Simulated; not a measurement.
Polarisabilities and homonuclear dispersion coefficients (atomic units). Calculated with a radial shooting solver on a logarithmic mesh with Libxc functionals: non-relativistic Kohn-Sham, PBE, spin-polarised, spherical densities, point nucleus. Response by self-consistent Sternheimer equations with the Hartree and adiabatic LDA kernel. "Uncoupled" leaves out the induced potential. Quadrupole and octupole values are given only where no p, d or f shell is open. The Sternheimer factor gamma scales a distant field gradient at the nucleus by 1 - gamma.

species  configuration  alpha1 (bohr^3)  alpha1, uncoupled  alpha2 (bohr^5)  alpha3 (bohr^7)          C6          C8  Sternheimer gamma  recommended alpha1
He                [He]            1.593              1.732            3.417            17.69       1.744       19.88              0.429   1.38375 +/- 2e-05
Li+               [He]           0.2085             0.2225           0.1377           0.2236     0.08671      0.3139              0.260                   -
Be2+              [He]          0.05530            0.05822          0.01751          0.01384     0.01206     0.02121              0.187                   -
B3+               [He]          0.02052            0.02141         0.003801         0.001773    0.002750    0.002851              0.146                   -
C4+               [He]         0.009289           0.009627         0.001127        0.0003468   0.0008432   0.0005753              0.120                   -
N5+               [He]         0.004798           0.004949        0.0004108       0.00008958   0.0003136   0.0001508              0.101                   -
O6+               [He]         0.002722           0.002798        0.0001732       0.00002816   0.0001328  0.00004730             0.0880                   -
F7+               [He]         0.001658           0.001699       0.00008144       0.00001025  0.00006209  0.00001717             0.0777                   -
Ne8+              [He]         0.001066           0.001090       0.00004167        4.182e-06  0.00003181   7.107e-06             0.0696                   -

Recommended values: Schwerdtfeger and Nagle, table of static dipole polarisabilities (2023 update), measured or computed.

Time and hardware: 9 timed runs behind this took 0.08 to 0.11 s of wall time each (median 0.09 s), on one thread (processor not recorded).
